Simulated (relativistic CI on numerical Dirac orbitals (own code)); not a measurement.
# Ds65+: sensitivity of the levels to the model

Base calculation: Dirac-Coulomb-Breit CI, separate exchange-only KLI orbitals for each configuration, model QED, unscaled Slater integrals.

Configurations in the expansion (outside the closed core [Ar] 3d10): 4s²4p⁶4d⁹, 4s²4p⁶4d⁸4f, 4s²4p⁵4d¹⁰, 4s²4p⁵4d⁹4f, 4s4p⁶4d¹⁰, 4s4p⁶4d⁹4f, 4s²4p⁶4d⁸5s, 4s²4p⁶4d⁷4f5s, 4s²4p⁶4d⁸5p, 4s²4p⁵4d⁹5s, 4s²4p⁶4d⁸5f, 4s²4p⁶4d⁷5s5p, 4p⁶4d¹⁰4f, 4s²4p⁵4d⁹5d, 4s²4p⁶4d⁸6p, 4p⁶4d¹⁰5p, 4p⁶4d⁹4f², 4p⁶4d⁸4f³, 4p⁵4d¹⁰4f², 4p⁵4d⁹4f³, 4p⁶4d⁸4f²5s, 4s²4p⁶4d⁷5s², 4s²4p⁶4d⁶4f5s², 4s²4p⁵4d⁷4f5s², 4s4p⁶4d⁷4f5s², 4p⁶4d¹⁰5s, 4p⁵4d¹⁰4f5s. Double excitations out of closed p, d and f shells are left out; levels of such configurations are missing from the list, as are those of other unlisted configurations, and high levels can miss mixing partners. These lack a partner that the ground configuration has and come out too high: 4s²4p⁶4d⁸5p, 4s²4p⁵4d⁹5s, 4s²4p⁶4d⁸5f, 4s²4p⁵4d⁹5d, 4s²4p⁶4d⁸6p.

The lowest level and the first level of each name with at least 55 % of one term (blank where a level has no safe partner in the second run):

```csv
Level,Base (eV),Shift (eV)
4s²4p⁶4d⁹ ²D5/2,0.000,0.000
4s²4p⁶4d⁹ ²D3/2,138.307,+0.006
4s²4p⁶4d⁸4f ⁴I°15/2,411.774,-0.329
4s²4p⁶4d⁸4f ⁴H°13/2,416.032,-0.328
4s²4p⁵4d¹⁰ ²P°3/2,474.178,-0.321
4s²4p⁶4d⁸4f ⁴F°3/2,500.064,-0.333
4s²4p⁶4d⁸4f ⁴I°11/2,508.012,-0.334
4s²4p⁶4d⁸4f ²K°13/2,512.000,-0.332
4s²4p⁶4d⁸4f ²I°11/2,527.292,-0.330
4s²4p⁶4d⁸4f ⁴I°13/2,549.995,-0.341
4s²4p⁶4d⁸4f ²K°15/2,554.364,-0.340
```

At this charge energies of transitions that change n are usually good to better than 1 %, and those within a shell (Δn = 0) to a few per cent.

Task: One thing was changed in a second run, which moved the levels as shown. Which?
A. Breit term removed
B. one mean potential for all configurations
C. configuration mixing switched off
D. non-relativistic limit
E. QED terms removed

Result: B. One mean potential for all configurations. One potential for all configurations removes the relaxation of the orbitals, which moves whole configurations and changes the integrals a little.

LS names give the leading component of a level, which can be under half, so a name can repeat, a term be missing and a line seem to break the LS rules.

Of two timed runs behind this, the shorter took 10 s of wall time and the longer 11 s, on one thread of Arm Neoverse V1. The hosts were shared with other jobs, which can slow a run.
